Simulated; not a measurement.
Ideal-gas functions of `Cl[SiH]1CN1` at 298.15 K and 1 bar, from a frequency run at PBE0-D4/def2-TZVP.

Molar mass 93.59 g/mol, point group C1 (symmetry number 1), electronic degeneracy 1, moments of inertia 39.839, 188.763, 192.52 u Å². Harmonic wavenumbers (cm⁻¹, unscaled): 209, 218, 442, 513, 633, 727, 765, 795, 836, 992, 1048, 1109, 1206, 1468, 2291, 3088, 3166, 3636.

Use S(trans) = R[1.5 ln M + 2.5 ln T − 1.1517]; rotational temperatures θ = 24.2544 K / I; S(rot) = R[ln(√π/σ · √(T³/θAθBθC)) + 1.5]; for each mode x = 1.438777 ν̃/T, S = R[x/(eˣ − 1) − ln(1 − e⁻ˣ)] and H = RT x/(eˣ − 1); 1 cm⁻¹ = 0.0119627 kJ/mol; R = 8.31446 J/(mol·K).

By hand: the entropy, in J/(mol·K).

Translation 165.5. Rotation: θ = 0.6088, 0.1285, 0.126 K, giving 107.5. Vibration, mode by mode: 8.59, 8.27, 3.43, 2.62, 1.66, 1.15, 0.99, 0.88, 0.75, 0.40, 0.32, 0.25, 0.17, 0.06, 0.00, 0.00, 0.00, 0.00, in all 29.6. Electronic 0.0. Sum 302.6 J/(mol·K).

By hand: H − E and G − E in kJ/mol, counted from the electronic energy.

Zero-point energy ½ × 23142 × 0.0119627 = 138.4; thermal vibration 5.7; translation, rotation and pV give 4 RT = 9.9. H − E = 154.0 kJ/mol, and G − E = 154.0 − 298.15 × 302.6/1000 = 63.8 kJ/mol.

Vibration gives 10 % of the entropy. The sum counts one conformer and one mirror image; others add a mixing term.

Wall times of runs on this molecule (8 atoms): PBE0-D4/def2-TZVP relaxation, 37 s; PBE0-D4/def2-TZVP vibrational analysis, 2.3 min. They ran on 2 threads of Intel Xeon Platinum 8259CL. The hosts were shared with other jobs. The program was a development build.
